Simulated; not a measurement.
Results of a calculation; reference values are marked as such.
Effect of the nuclear size on the lawrencium ion Lr+, [Rn] 5f14 7s2. Code: a radial shooting solver on a logarithmic mesh with Libxc functionals. Model: Dirac Kohn-Sham, BLYP, spin-unpolarised, spherical densities, finite nucleus; Fermi nuclear charge, rms radius 5.95 fm. The rms radius is varied about that value; shifts are against it.

rms radius (fm),total energy shift (eV),density at nucleus (e/bohr^3),1s1/2 shift (meV),2s1/2 shift (meV),5p1/2 shift (meV),6s1/2 shift (meV),6p1/2 shift (meV),7s1/2 shift (meV),7p1/2 (empty) shift (meV)
4.888,-360,1.822e+07,-134000,-25600,-49.7,-91.4,-1.98,-6.98,2.06
5.5421,-140,1.66e+07,-52000,-9920,-19.4,-35.4,-0.781,-2.70,0.799
5.9465,0,1.575e+07,0.000,0.000,0.000,0.000,0.000,0.000,0.000
6.339,138,1.501e+07,51300,9790,19.2,35.0,0.786,2.67,-0.788
7.3142,490,1.348e+07,182000,34800,68.5,124,2.85,9.47,-2.79

Slopes of the eigenvalues against <r^2> in GHz/fm^2, as finite differences over the two radii next to the reference (eigenvalue slopes, not the field-shift constants of lines): 1s1/2 2640000, 2s1/2 503000, 5p1/2 984, 6s1/2 1800, 6p1/2 40.0, 7s1/2 137, 7p1/2 (empty) -40.5.

Run times: 5 timed runs behind this took 0.25 to 0.35 s of wall time each (median 0.28 s), on one thread (processor not recorded).
